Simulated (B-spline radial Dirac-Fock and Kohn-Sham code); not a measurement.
## Ionisation of each subshell: Sg³⁶⁺

System: the Sg³⁶⁺ ion, configuration [Xe] 4f14 5d2 (predicted ground configuration); nuclear rms radius 5.9666 fm (A = 269).

Input of the calculation (task.json; shells as n, l, electrons):

```json
{"items": [{
  "Z": 106,
  "q": 36,
  "cfg": [[1, 0, 2], [2, 0, 2], [2, 1, 6], [3, 0, 2], [3, 1, 6], [3, 2, 10], [4, 0, 2], [4, 1, 6], [4, 2, 10], [4, 3, 14], [5, 0, 2], [5, 1, 6], [5, 2, 2]],
  "A": 269,
  "rrms": 5.9666,
  "do": ["binding"]
}]}
```

Run with: `python xray_run.py task.json out`

Calculated with a radial atomic solver, using ΔSCF Dirac-Fock with Breit, self-energy and vacuum polarisation, finite nucleus, configuration average. Correlation energy is missing from these numbers. Energies are counted from the vacuum level.

All terms are in eV, carry their sign (relaxation lowers the binding energy) and add up to the binding energy; ⟨r⟩ is the mean radius of the orbital in the initial state.

```
  subshell  −ε (Koopmans)  relaxation    Gaunt  retardation  self-energy  vacuum polarisation  binding energy  ⟨r⟩ (bohr)
    K (1s)       167277.3     -102.74  -887.02        86.52      -627.01               197.68        165944.7       0.011
   L1 (2s)        34267.9      -53.99  -118.39         9.91      -114.43                35.89         34026.9       0.045
L2 (2p1/2)        33249.3      -61.17  -195.55        15.59       -20.03                 7.22         32995.3       0.035
L3 (2p3/2)        25271.3      -51.34  -112.42        29.11       -10.52                -0.97         25125.2       0.048
   M1 (3s)         9985.8      -25.01   -25.76         2.39       -26.79                 8.63          9919.2       0.117
M2 (3p1/2)         9513.7      -26.98   -41.22         2.61        -5.44                 1.94          9444.6       0.109
M3 (3p3/2)         7588.7      -22.01   -23.28         6.32        -3.02                -0.31          7546.4       0.131
M4 (3d3/2)         6868.0      -26.01   -18.18         1.93         1.44                -0.35          6826.8       0.112
M5 (3d5/2)         6519.0      -24.50   -13.08         2.10         0.61                -0.32          6483.8       0.118
   N1 (4s)         3612.2       -7.06    -7.08         0.70        -7.61                 2.47          3593.6       0.251
N2 (4p1/2)         3387.1       -7.39   -11.09         0.71        -1.42                 0.54          3368.5       0.247
N3 (4p3/2)         2836.9       -5.38    -5.87         1.74        -0.77                -0.11          2826.5       0.286
N4 (4d3/2)         2486.8       -5.97    -3.98         0.40         0.45                -0.12          2477.6       0.278
N5 (4d5/2)         2391.5       -5.44    -2.66         0.46         0.23                -0.11          2384.0       0.288
N6 (4f5/2)         1936.9       -6.61    -1.01         0.00         0.46                -0.09          1929.6       0.267
N7 (4f7/2)         1909.4       -6.31    -0.38         0.01         0.36                -0.09          1903.0       0.272
   O1 (5s)         1659.5       -0.99    -2.35         0.24        -2.44                 0.80          1654.7       0.482
O2 (5p1/2)         1551.8       -1.04    -3.48         0.22        -0.44                 0.17          1547.3       0.488
O3 (5p3/2)         1374.8       -0.72    -1.90         0.59        -0.23                -0.04          1372.5       0.547
 O4,5 (5d)         1206.2       -0.63    -0.97         0.16         0.11                -0.04          1204.8       0.578
```

For the deepest level, K (1s), the Breit terms make up -0.482 % of the binding energy, QED -0.259 % and orbital relaxation -0.062 %.

Spin-orbit splittings: 2p 7870.1 eV, 3p 1898.2 eV, 3d 343.1 eV, 4p 542.0 eV, 4d 93.63 eV, 4f 26.59 eV, 5p 174.8 eV.

Going to the tabulated ground configuration of the next ion removes an electron from O4,5 (5d), computed at 1204.8 eV. NIST lists 1223 ± 5 eV as the ionisation energy of this species (theoretical), +18.18 eV from the computed value. Where a p, d or f shell is open in either ion the computed value averages over both j values and all terms, while the table refers to the lowest levels; that difference holds spin-orbit splitting (largest in heavy or highly charged ions), term energies where several electrons share open shells, and correlation, and it can reach 10 % or more.
